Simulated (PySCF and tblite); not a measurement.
Results of a calculation; reference values are marked as such.
C6H5FO, numbered as in [OH:1][c:2]1[cH:3][cH:4][cH:5][cH:6][c:7]1[F:8].

Free energies: PBE0-D3(BJ)/def2-TZVP on PBE0-D3(BJ)/def2-SVP structures plus GFN2-xTB thermal terms, symmetry and mirror images included. Conformers within 4 kcal/mol (GFN2-xTB free energy) were kept, 5 at most. (PySCF 2.14, tblite 0.8.)

Rotational constants are equilibrium values for the commonest isotopes; dipoles come from the energy level named.

Torsions listed: H1–O1–C2–C3.

```csv
conformer,shape,symmetry
1,180°,Cs
2,0°,Cs
```

Problem. Give the rotational constants and dipole components, as needed to look for these species in a jet-cooled rotational spectrum.

Solution. 
| conformer | A (MHz) | B (MHz) | C (MHz) | abs μa (D) | abs μb (D) | abs μc (D) | κ | Ic−Ia−Ib (u Å²) |
| --- | --- | --- | --- | --- | --- | --- | --- | --- |
| 1 | 3372 | 2233 | 1343 | 0.45 | 0.47 | 0.01 | -0.12 | 0.0 |
| 2 | 3309 | 2249 | 1339 | 1.67 | 1.89 | 0.01 | -0.08 | 0.0 |

The run behind this (13 atoms in its input) took 75 s of wall time on one thread of Arm Neoverse V1. The host was shared with other jobs.
